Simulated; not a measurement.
Gas-phase reaction 2 R1 → P1, each structure at its B3LYP-D3(BJ)/def2-TZVP stationary point, reached from a drawn start (curvature not checked).
P1, F2H2 (SMILES F.F) (charge 0, multiplicity 1, Z-matrix in Å and degrees):
```
F
H 1 0.9279
H 1 1.8047 2 113.35
F 3 0.9318 1 165.27 2 0.00
```
R1, HF (SMILES F) (charge 0, multiplicity 1):
```xyz
2

F      0.000     0.000     0.462
H      0.000     0.000    -0.462
```

P less R. No zero-point or thermal terms. One arrangement of each flexible species, with no search for the lowest. No counterpoise correction.

Correlated levels freeze the cores.

Programs: an electronic-structure code with Gaussian orbitals. No computed number here is a measurement.

Total energies in hartree:

```json
[
 {"structure": "P1", "PBE/def2-TZVPPD": "-200.800854", "r2SCAN/def2-TZVPPD": "-200.905451", "CCSD(T)/aug-cc-pVQZ": "-200.762146"},
 {"structure": "R1", "PBE/def2-TZVPPD": "-100.396644", "r2SCAN/def2-TZVPPD": "-100.448730", "CCSD(T)/aug-cc-pVQZ": "-100.377334"}
]
```

Task: Work out the reaction energy at each level in kcal/mol (1 hartree = 627.50947 kcal/mol), and say how far PBE/def2-TZVPPD lies from CCSD(T)/aug-cc-pVQZ.

Result: 
- PBE/def2-TZVPPD: (-200.800854) − 2 × (-100.396644) = -0.007566 hartree = -4.75 kcal/mol
- r2SCAN/def2-TZVPPD: (-200.905451) − 2 × (-100.448730) = -0.007991 hartree = -5.01 kcal/mol
- CCSD(T)/aug-cc-pVQZ: (-200.762146) − 2 × (-100.377334) = -0.007478 hartree = -4.69 kcal/mol
PBE/def2-TZVPPD less CCSD(T)/aug-cc-pVQZ: -0.06 kcal/mol. CCSD(T)/aug-cc-pVQZ is the level counted from, the highest shown, and no exact or measured value.
